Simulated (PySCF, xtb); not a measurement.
Al2(mu-NH2)2(F)4 (Al2F4H4N2), SMILES [F][Al]([NH2])[F].[Al]([NH2])([F])[F] (of the two monomers; the molecule is their bridged dimer), neutral, multiplicity 1.

GFN2-xTB in xtb 6.7.1 at its own geometry gives an orbital gap of 7.64 eV and a dipole moment of 0.03 D.

The structure is a stationary point at B3LYP-D3(BJ)/def2-SVP. The isomer is the one that the SMILES or the coordinates give; other isomers of the formula were not compared. One conformer was computed; it need not be the lowest.

### Question
What does PBE/def2-TZVP (PySCF) give? (Estimate from the structure and the level; the computed values follow.)

### Answer
gap 6.97 eV (levels -8.34 and -1.37 eV), dipole 0.00 D.
